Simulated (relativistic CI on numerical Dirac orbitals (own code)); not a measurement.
**What each ingredient does to the levels of Fm⁵⁴⁺**

Base calculation: Dirac-Coulomb-Breit CI, KLI orbitals optimised for each configuration, QED by a radiative potential, unscaled Slater integrals.

Configurations in the expansion (outside the closed core [Ar] 3d10): 4s²4p⁶4d¹⁰, 4s²4p⁶4d⁹4f, 4s²4p⁵4d¹⁰4f, 4s4p⁶4d¹⁰4f, 4s²4p⁶4d⁹5s, 4s²4p⁶4d⁹5p, 4s²4p⁶4d⁹5d, 4s²4p⁵4d¹⁰5s, 4p⁶4d¹⁰4f², 4p⁶4d⁹4f³, 4p⁵4d¹⁰4f³, 4p⁶4d⁹4f²5s, 4p⁶4d⁹4f²5p, 4p⁶4d⁹4f²5d. Double excitations out of closed p, d and f shells are left out; levels of such configurations are missing from the list, as are those of other unlisted configurations, and high levels can miss mixing partners. These lack a partner that the ground configuration has and come out too high: 4s²4p⁵4d¹⁰5s.

The lowest level and the first level of each name with at least 55 % of one term (blank where a level has no safe partner in the second run):

```csv
Level,Base (eV),Shift (eV)
4s²4p⁶4d¹⁰ ¹S0,0.00,0.00
4s²4p⁶4d⁹4f ³P°0,317.46,-4.84
4s²4p⁶4d⁹4f ³P°1,322.96,-10.34
4s²4p⁶4d⁹4f ³F°3,334.08,
4s²4p⁶4d⁹4f ³H°6,350.44,-29.37
4s²4p⁶4d⁹4f ³F°4,358.44,-31.36
4s²4p⁶4d⁹4f ³G°5,361.15,
4s²4p⁶4d⁹4f ³D°1,374.75,-47.83
4s²4p⁶4d⁹4f ³H°4,410.37,
4s²4p⁶4d⁹4f ³G°3,421.86,-89.30
4s²4p⁶4d⁹4f ¹P°1,463.34,-66.50
4s²4p⁵4d¹⁰4f ³D1,708.80,-108.54
4s²4p⁵4d¹⁰4f ³D2,716.80,-116.54
4s²4p⁵4d¹⁰4f ³G5,737.76,-133.54
4s²4p⁵4d¹⁰4f ³F4,747.96,
4s²4p⁵4d¹⁰4f ¹D2,749.89,
4s²4p⁶4d⁹5s ³D3,953.44,+261.13
4s²4p⁶4d⁹5s ¹D2,955.30,
4s²4p⁶4d⁹5s ³D1,1037.68,+176.89
4s²4p⁶4d⁹5s ³D2,1038.84,
4s²4p⁶4d⁹5p ³F°2,1127.47,+157.91
4s²4p⁵4d¹⁰4f ³G3,1156.70,
```

At this charge energies of transitions that change n are usually good to better than 1 %, and those within a shell (Δn = 0) to a few per cent.

(1) One thing was changed in a second run, which moved the levels as shown. Which?
A. QED terms removed
B. Breit term removed
C. configuration mixing switched off
D. valence Slater integrals scaled by 0.9
E. non-relativistic limit

Results:

(1) E. Non-relativistic limit. Without relativity the fine structure collapses and s electrons lose their extra binding.

LS names give the leading component of a level, which can be under half, so a name can repeat, a term be missing and a line seem to break the LS rules.

Run times: of two timed runs behind this, the shorter took 1.7 s of wall time and the longer 2.3 s, on one thread of Intel Xeon Platinum 8375C (Ice Lake). The hosts were shared, so the times are rough.
